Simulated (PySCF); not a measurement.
Gas-phase reaction: 3 GaF₃ + 5 C₃H₆ (propylene) ⇌ 3 Ga(CH₃)₃ + 3 C₂HF₃

Energies from PySCF, thermal terms from the rigid-rotor harmonic-oscillator model, ideal gas at 1 bar. † marks an energy on the PBE0/def2-TZVP geometry and frequencies; other levels use their own. MP2 and CCSD(T) freeze the core. 6-31G* has spherical d functions here. All species are closed-shell singlets. B3LYP is the form with VWN-RPA correlation. Ga: all electrons, no relativistic terms. Methyl groups turn as free rotors in Ga(CH₃)₃. MP2 isn't extrapolated to the basis-set limit; its ΔH°(298 K) is 1104.3 kJ in def2-SVP and 1048.7 kJ in def2-TZVPP. CCSD(T) isn't extrapolated to the basis-set limit. The harmonic model lacks anharmonicity and excited electronic states, which grow with temperature; levels with a mode under 35 cm⁻¹ are left out. Internal rotation in C₃H₆ (propylene) is treated as a harmonic vibration of one conformer, which makes the entropy rough.

```tsv
level	ΔE electronic, kJ	ΔH°(298 K), kJ	ΔS°(298 K), J/K	ΔG°(1400 K), kJ
B3LYP/6-31G*	931	903	-254	1241
BLYP/def2-TZVP†	1013	984	-257	1324
CCSD(T)/def2-SVP†	1095	1065	-257	1405
HF/def2-TZVP†	1160	1130	-257	1470
MP2/def2-TZVPP†	1079	1049	-257	1389
PBE/def2-TZVP†	895	865	-257	1205
PBE0/def2-QZVP†	933	903	-257	1243
PBE0/def2-SVP†	849	819	-257	1159
PBE0/def2-TZVP	911	881	-257	1221
ωB97M-V/def2-TZVP†	951	921	-257	1261
```
ΔH° is lowest at PBE0/def2-SVP† and highest at HF/def2-TZVP†. No reference value is set beside these.
